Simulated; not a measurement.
Calculated with an electronic-structure code (gas phase, PBE0-D4/def2-TZVP geometries, no zero-point term in ΔE). CCSD(T)/CBS is the MP2 limit (def2-TZVPP, def2-QZVPP) plus CCSD(T) − MP2 in def2-TZVPP, frozen cores. This one scheme is used for every species. Functionals use def2-TZVPP. B3LYP here is the variant with VWN-RPA as its local correlation; programs differ in this. Scalar relativity is left out up to krypton. One conformer a species, not always the lowest.

Reaction (redistribution): `C[O][Al]([SH])[SH]` + `[ZnH2]` → `[SH][AlH][SH]` + `C[O][ZnH]`

Problem. Is it downhill or uphill in electronic energy at CCSD(T)/CBS, and by how much? (Estimate.)

Solution. The calculation gave: Uphill: ΔE = +20.4 kcal/mol.

Problem. What do these levels give: r2SCAN-D4, B3LYP-D4, ωB97M-V, B2PLYP, PBE, SCS-MP2/def2-TZVPP, CCSD/def2-TZVPP, HF/def2-QZVPP, MP2/def2-QZVPP, SCS-MP2/def2-QZVPP, MP2/CBS(def2), CCSD/CBS(def2)? (Best estimate.)

Solution. The program gave: r2SCAN-D4 21.3, B3LYP-D4 22.0, ωB97M-V 22.2, B2PLYP 20.9, PBE 18.8, SCS-MP2/def2-TZVPP 21.3, CCSD/def2-TZVPP 21.7, HF/def2-QZVPP 22.3, MP2/def2-QZVPP 20.6, SCS-MP2/def2-QZVPP 20.6, MP2/CBS(def2) 20.4, CCSD/CBS(def2) 20.7 kcal/mol.

Largest T1 diagnostic among the species: 0.017.

The D4 term adds +1.4 kcal/mol with B3LYP and +0.8 kcal/mol with PBE0; it sums over pairs of atoms, weighted by their polarisabilities, and B3LYP, whose exchange is more repulsive, gets the larger term. In def2-TZVPP, CCSD(T) changes the Hartree–Fock value by −1.5 kcal/mol (the triples alone add −0.3 kcal/mol) and MP2 by −1.5 kcal/mol. From PBE to PBE0 (25 % exact exchange), in def2-TZVPP and without D4, ΔE moves by +1.6 kcal/mol.

Wall times of runs on species here (3 to 10 atoms): PBE0-D4/def2-TZVPP single point (4 runs), 0.75 to 4.9 s each on 2 threads; MP2/def2-QZVPP single point, 5.5 s on one NVIDIA H100 GPU, with 2 threads; CCSD(T)/def2-QZVPP single point, 12 s on one NVIDIA H100 GPU, with 2 threads; PBE0-D4/def2-TZVP vibrational analysis (3 runs), 9 to 81 s each on 2 threads. The processor was AMD EPYC 7R13 (where recorded). Some hosts and some GPUs were shared, and the program was a development build.
